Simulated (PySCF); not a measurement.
Intended: C3H9OSi (SMILES [CH2][Si](C)(C)O), doublet, geometry from GFN2-xTB, CAMB3LYP/6-31G in PySCF.

Input for PySCF:
```python
from pyscf import gto, scf, dft

mol = gto.Mole()
mol.atom = '''
    C     0.576562    1.535192   -0.959428
    Si    0.006873    0.068798    0.012921
    C    -1.470544   -0.754434   -0.881995
    C     1.384122   -1.225867    0.260321
    O    -0.395326    0.482594    1.546227
    H     0.681713    2.516500   -0.530366
    H     0.871222    1.468441   -1.990949
    H    -2.298581   -0.062532   -1.006640
    H    -1.836131   -1.610582   -0.322813
    H    -1.185028   -1.102224   -1.868615
    H     1.008789   -2.093160    0.793484
    H     2.204540   -0.810696    0.835368
    H     1.777525   -1.560644   -0.693452
    H    -1.098500    1.101617    1.719879
'''
mol.basis = '6-31g'
mol.charge = 0
mol.spin = 1
mol.verbose = 4
mol.build()

mf = dft.UKS(mol)
mf.xc = 'camb3lyp'
mf.omega = 0
mf.kernel()
```

Output, abridged:

```
PySCF version 2.14.0

[INPUT] verbose = 4
[INPUT] num. atoms = 14
[INPUT] num. electrons = 49
[INPUT] charge = 0
[INPUT] spin (= nelec alpha-beta = 2S) = 1
[INPUT] symmetry False subgroup None
[INPUT] Mole.unit = angstrom
[INPUT] Symbol           X                Y                Z      unit          X                Y                Z       unit  Magmom
[INPUT]  1 C      0.576562000000   1.535192000000  -0.959428000000 AA    1.089544273831   2.901092428623  -1.813056156239 Bohr   0.0
[INPUT]  2 Si     0.006873000000   0.068798000000   0.012921000000 AA    0.012988087654   0.130009377918   0.024417151256 Bohr   0.0
[INPUT]  3 C     -1.470544000000  -0.754434000000  -0.881995000000 AA   -2.778925414122  -1.425673639060  -1.666728993236 Bohr   0.0
[INPUT]  4 C      1.384122000000  -1.225867000000   0.260321000000 AA    2.615611502985  -2.316552895142   0.491935394473 Bohr   0.0
[INPUT]  5 O     -0.395326000000   0.482594000000   1.546227000000 AA   -0.747057869920   0.911970489358   2.921945556408 Bohr   0.0
[INPUT]  6 H      0.681713000000   2.516500000000  -0.530366000000 AA    1.288250865556   4.755495792468  -1.002246485781 Bohr   0.0
[INPUT]  7 H      0.871222000000   1.468441000000  -1.990949000000 AA    1.646370973696   2.774951320082  -3.762348337977 Bohr   0.0
[INPUT]  8 H     -2.298581000000  -0.062532000000  -1.006640000000 AA   -4.343688565129  -0.118168354021  -1.902273906032 Bohr   0.0
[INPUT]  9 H     -1.836131000000  -1.610582000000  -0.322813000000 AA   -3.469784718824  -3.043558881154  -0.610028159449 Bohr   0.0
[INPUT] 10 H     -1.185028000000  -1.102224000000  -1.868615000000 AA   -2.239378369941  -2.082901487923  -3.531170582254 Bohr   0.0
[INPUT] 11 H      1.008789000000  -2.093160000000   0.793484000000 AA    1.906334927474  -3.955499134895   1.499467444224 Bohr   0.0
[INPUT] 12 H      2.204540000000  -0.810696000000   0.835368000000 AA    4.165976830649  -1.531993410280   1.578616733226 Bohr   0.0
[INPUT] 13 H      1.777525000000  -1.560644000000  -0.693452000000 AA    3.359035429568  -2.949189737946  -1.310434360532 Bohr   0.0
[INPUT] 14 H     -1.098500000000   1.101617000000   1.719879000000 AA   -2.075864147835   2.081754424165   3.250100277391 Bohr   0.0

nuclear repulsion = 239.588862436259
number of shells = 45
number of NR pGTOs = 170
number of NR cGTOs = 67
basis = 6-31g
ecp = {}

******** <class 'pyscf.dft.uks.UKS'> ********
method = UKS
initial guess = minao
damping factor = 0
level_shift factor = 0
DIIS = <class 'pyscf.scf.diis.CDIIS'>
diis_start_cycle = 1
diis_space = 8
diis_damp = 0
SCF conv_tol = 1e-09
SCF conv_tol_grad = None
SCF max_cycles = 50
direct_scf = True
direct_scf_tol = 1e-13
number electrons alpha = 25  beta = 24
XC library pyscf.dft.libxc version 7.1.2
    S. Lehtola, C. Steigemann, M. J. T. Oliveira, and M. A. L. Marques,  SoftwareX 7, 1–5 (2018)
XC functionals = camb3lyp
    T. Yanai, D. P. Tew, and N. C. Handy,  Chem. Phys. Lett. 393, 51 (2004)
radial grids:
    Treutler-Ahlrichs [JCP 102, 346 (1995); DOI:10.1063/1.469408] (M4) radial grids

becke partition: Becke, JCP 88, 2547 (1988); DOI:10.1063/1.454033
pruning grids: <function nwchem_prune>
grids dens level: 3
symmetrized grids: False
atomic radii adjust function: <function treutler_atomic_radii_adjust>
small_rho_cutoff = 0
Set gradient conv threshold to 3.16228e-05
tot grids = 163888
init E= -502.380051645659

cycle= 1 E= -502.160660771055  delta_E= 0.219  |g|= 0.691  |ddm|= 2.29
cycle= 2 E= -502.255245691332  delta_E= -0.0946  |g|= 0.547  |ddm|= 0.958
cycle= 3 E= -502.373064472671  delta_E= -0.118  |g|= 0.0499  |ddm|= 0.454
cycle= 4 E= -502.374711916755  delta_E= -0.00165  |g|= 0.0209  |ddm|= 0.0635
cycle= 5 E= -502.375142151203  delta_E= -0.00043  |g|= 0.00856  |ddm|= 0.0297
cycle= 6 E= -502.375293453569  delta_E= -0.000151  |g|= 0.00365  |ddm|= 0.0237
cycle= 7 E= -502.375315575917  delta_E= -2.21e-05  |g|= 0.00103  |ddm|= 0.00955
cycle= 8 E= -502.375317462064  delta_E= -1.89e-06  |g|= 0.000222  |ddm|= 0.00308
cycle= 9 E= -502.375317542929  delta_E= -8.09e-08  |g|= 7.24e-05  |ddm|= 0.000575
cycle= 10 E= -502.375317551507  delta_E= -8.58e-09  |g|= 2.94e-05  |ddm|= 0.000179
cycle= 11 E= -502.375317552989  delta_E= -1.48e-09  |g|= 1.21e-05  |ddm|= 7.95e-05
cycle= 12 E= -502.375317553168  delta_E= -1.79e-10  |g|= 4.86e-06  |ddm|= 2.42e-05
Extra cycle  E= -502.375317553194  delta_E= -2.64e-11  |g|= 3e-06  |ddm|= 8.27e-06
converged SCF energy = -502.375317553194  <S^2> = 0.76690258  2S+1 = 2.0168317
```

Task: Find the mistake and give the fix.

Result: mf.omega = 0 was set on a range-separated functional. The run ends without an error, but with the wrong result: -502.37532 Eh against -484.24574 Eh for the correct input (-18.13 Eh). Signs: <S^2> 0.77 in place of 0.75. Mend: drop the line.
```diff
 mf.xc = 'camb3lyp'
-mf.omega = 0
 mf.kernel()
```
